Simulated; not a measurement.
Values are calculated unless marked as measured or tabulated.
Ionisation of Rf9+, [Rn] 5f9, to Rf10+, [Rn] 5f8, under several functionals. Dirac Kohn-Sham, spin-unpolarised, spherical densities, finite nucleus; open shells are shared between the two j in proportion to 2j + 1; a radial shooting solver on a logarithmic mesh with Libxc functionals.

functional,E(Rf9+) (hartree),Exc (hartree),IE (eV),-e(HOMO) (eV),<r> HOMO (bohr),IE error (eV)
PBE,-38690.6427,-599.3305,173.29,153.14,1.308,+4.3
exchange-only PBE,-38684.3635,-593.0083,171.51,151.65,1.312,+2.5
exchange-only LDA,-38661.1721,-569.6275,171.36,151.69,1.310,+2.4
revPBE,-38691.3863,-600.0834,173.26,153.07,1.307,+4.3
HCTH/407,-38708.4608,-617.6163,175.22,154.03,1.301,+6.2
AM05,-38673.1377,-581.6794,173.38,153.28,1.306,+4.4
exchange-only B88,-38686.8206,-595.4917,171.54,151.72,1.310,+2.5
XLYP,-38693.9488,-602.6532,172.94,152.97,1.311,+3.9

NIST Atomic Spectra Database: 169 eV (theoretical). Closest: exchange-only LDA. The Delta-SCF values span 3.86 eV, the total energies 47.29 hartree. The highest occupied level is 6p3/2. Spin polarisation and multiplet splitting are left out, so open shells lie too high by an amount that depends on their filling. Sharing an open shell by 2j + 1 raises it above the true ground level by a part of the spin-orbit splitting, which enters the differences from NIST.

Beside tabulated values, note that spin-unpolarised runs miss the spin-polarisation part of the exchange energy of open shells.

Cost: 16 timed runs behind this needed 0.18 to 0.25 s of wall time each (median 0.24 s), on one thread (processor not recorded).
